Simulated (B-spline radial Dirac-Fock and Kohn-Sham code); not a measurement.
The computed values come from a radial B-spline solver: ΔSCF Dirac-Fock with Breit, self-energy and vacuum polarisation, finite nucleus, configuration average. Free neutral atoms.

Q: Order these X-ray lines by photon energy, lowest first.
A. Mo Lα1
B. At Mα2
C. Cl Kα2
D. Pu Mα1
E. Cd Lα1
F. Cd Lℓ

A: A (2294.5 eV), B (2576.5 eV), C (2621.1 eV), F (2765.1 eV), E (3134.6 eV), D (3353.2 eV).
